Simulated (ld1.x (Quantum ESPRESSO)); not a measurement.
Plane-wave convergence, RRKJ potential for Po

| Item | Value |
| --- | --- |
| Element | polonium (Po) |
| Generator | ld1.x (Quantum ESPRESSO) 7.5 |
| Type | norm-conserving RRKJ (Kleinman–Bylander form) |
| Functional | PBE |
| Relativity | scalar-relativistic |
| Frozen core | [Xe] 4f14 |
| Valence charge | 16 |
| Reference configuration | 5d10 6s2 6p2 (charge +2) |
| Partial waves | 6p (bound): rc 1.80 bohr; 5d (bound): rc 1.55 bohr; 6s (bound): rc 1.60 bohr |
| Local potential | the s channel |
| Core correction | a·sin(br)/r model core inside 1.10 bohr |
| rho0 | 0.005 |

The pseudo-atom Hamiltonian at the reference potential is diagonalised in spherical Bessel functions j_l(qr) that vanish at 20 bohr, with q² up to the cutoff. All-electron valence levels (Ry): 6p -1.5550, 5d -3.7832, 6s -2.4966.

How do the lowest levels (Ry) of each channel move with the cutoff, and are there ghosts?

| cutoff (Ry) | p #1 | d #1 | d #2 | s #1 | s #2 | f #1 | f #2 | Σ f·Δε (mRy) |
| --- | --- | --- | --- | --- | --- | --- | --- | --- |
| 8 | -1.5063 | -1.4143 | -0.4627 | -2.4223 | -0.7677 | -0.3447 | -0.1880 | 23934.9 |
| 15 | -1.5132 | -2.0947 | -0.5610 | -2.4503 | -0.7768 | -0.3458 | -0.1887 | 17061.0 |
| 21 | -1.5280 | -2.8729 | -0.6351 | -2.4697 | -0.7806 | -0.3459 | -0.1887 | 9210.6 |
| 35 | -1.5542 | -3.6664 | -0.6795 | -2.4910 | -0.7862 | -0.3463 | -0.1889 | 1180.7 |
| 50 | -1.5548 | -3.7805 | -0.6827 | -2.4936 | -0.7867 | -0.3463 | -0.1889 | 33.5 |
| 70 | -1.5550 | -3.7832 | -0.6828 | -2.4958 | -0.7872 | -0.3463 | -0.1890 | 2.1 |
| 90 | -1.5550 | -3.7832 | -0.6829 | -2.4962 | -0.7873 | -0.3463 | -0.1890 | 1.1 |
| 120 | -1.5550 | -3.7832 | -0.6829 | -2.4964 | -0.7873 | -0.3463 | -0.1890 | 0.4 |
| 400 | -1.5550 | -3.7832 | -0.6829 | -2.4966 | -0.7873 | -0.3463 | -0.1890 | 0.0 |

Result: no extra level below or beside the all-electron valence levels (p, d, s, f tested); 10 mRy is reached at 60 Ry and 1 mRy at 100 Ry.

Run time: the calculation behind this took 3.3 s (wall time) on one thread (processor not recorded).
